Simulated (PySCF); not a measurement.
Input for PySCF:
```python
from pyscf import gto, scf, dft

mol = gto.Mole()
mol.atom = '''
    O     0.00700000    0.37900000   -0.00000000
    H    -0.77590000   -0.17530000   -0.00000000
    H     0.76890000   -0.20370000    0.00000000
'''
mol.basis = '6-31g*'
mol.spin = 2
mol.verbose = 4
mol.build()

mf = dft.UKS(mol)
mf.xc = 'b3lyp'
mf.kernel()
```

### Question
Estimate the total energy that B3LYP/6-31G* (PySCF) returns for this input.

### Answer
-76.1218 Eh

### Question
What is the computed Mulliken (on the basis functions themselves) charges in atom order (B3LYP/6-31G*)?

### Answer
O1 0.02, H2 -0.01, H3 -0.01

### Question
Predict the HOMO energy from B3LYP/6-31G*.

### Answer
-1.58 eV

### Question
Give the <S^2> at the level B3LYP/6-31G*.

### Answer
2.002

These values belong to the state on which the SCF converged, which isn't shown to be the lowest.
